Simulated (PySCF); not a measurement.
C₂H₄ClNSi, SMILES C([SiH2]Cl)C#N. Atoms are numbered in the order given.

```xyz
9

N      2.7582    -0.4601    -0.3156
C      1.8929     0.3133    -0.2323
C      0.7835     1.2416    -0.1478
Si    -0.8890     0.4371    -0.5519
Cl    -1.2837    -1.0173     0.8575
H      0.7331     1.6759     0.8660
H      0.9423     2.0786    -0.8520
H     -1.9331     1.4935    -0.4742
H     -0.8398    -0.1805    -1.9014
```

Geometry optimised at r2SCAN-D4/def2-SVP. The structure was generated by enumeration, and PubChem lists no compound with its InChIKey, so it may never have been made. The values are those of a single conformer.

Method: PBE/def2-TZVP in PySCF.

Atomic charges (e):

```tsv
atom	meta-Löwdin	Mulliken
N1	[?]	0.05
C2	[?]	-0.27
C3	-0.47	-0.21
Si4	0.67	0.33
Cl5	-0.26	-0.20
H6	0.17	0.16
H7	0.17	0.16
H8	[?]	-0.01
H9	[?]	0.00
```

Q: Some entries are withheld; supply them. (Estimate from the structure and the level; the computed values follow.)

A: 
- N1, meta-Löwdin: -0.22
- C2, meta-Löwdin: 0.10
- H8, meta-Löwdin: -0.08
- H9, meta-Löwdin: -0.07

Computed Mayer and Wiberg (Löwdin basis) orders of the bonds:
| bond | Mayer | Wiberg |
|---|---|---|
| N1–C2 | 3.11 | 3.30 |
| C2–C3 | 1.04 | 1.39 |
| C3–Si4 | 0.94 | 1.10 |
| Si4–Cl5 | 1.20 | 1.87 |
| C3–H6 | 0.90 | 0.81 |
| C3–H7 | 0.90 | 0.80 |
| Si4–H8 | 0.92 | 0.93 |
| Si4–H9 | 0.93 | 0.93 |
